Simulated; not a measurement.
Q: These are the eigenvalues of the occupied orbitals of an atom or ion with whole-number occupations (hartree). Calculated with a radial shooting solver on a logarithmic mesh with Libxc functionals: scalar-relativistic Kohn-Sham, SCAN, spin-polarised, spherical densities, finite nucleus; meta-GGA in the generalised Kohn-Sham scheme; Fermi nuclear charge, rms radius of each element as measured or else 0.836 A^(1/3) + 0.57 fm.

1s down: -5249.284
1s up: -5249.284
2s up: -1019.900
2s down: -1019.897
2p up: -820.6284
2p down: -820.6253
3s up: -268.6410
3s down: -268.6049
3p up: -214.2001
3p down: -214.1579
3d up: -172.7829
3d down: -172.7442
4s up: -75.67087
4s down: -75.64142
4p up: -57.89339
4p down: -57.86702
4d up: -42.03937
4d down: -42.00635
4f up: -26.07570
4f down: -26.02323
5s up: -21.27138
5s down: -21.12385
5p up: -15.55778
5p down: -15.37867
5d up: -10.03983
5d down: -9.84355
6s up: -6.55201
6s down: -6.49249
6p up: -4.94974
6p down: -4.88908
5f up: -4.84648

Which element is it, and in what charge state? The configuration may be excited. Open shells, if any, are filled with parallel spins first.

A: Z = 100, fermium, charge +8: Fm8+ in [Rn] 5f6. The list shows which subshells hold electrons but not how many an open one holds; the 1s level, -5249.3 hartree, gives Z - s = 102.5 by -(Z - s)^2/2, which with screening and relativity narrows Z to a few neighbours, and the depths of the outer levels then fix element, charge and occupations together.

Run time: the run behind this took 0.37 s (wall time) on one thread (processor not recorded).
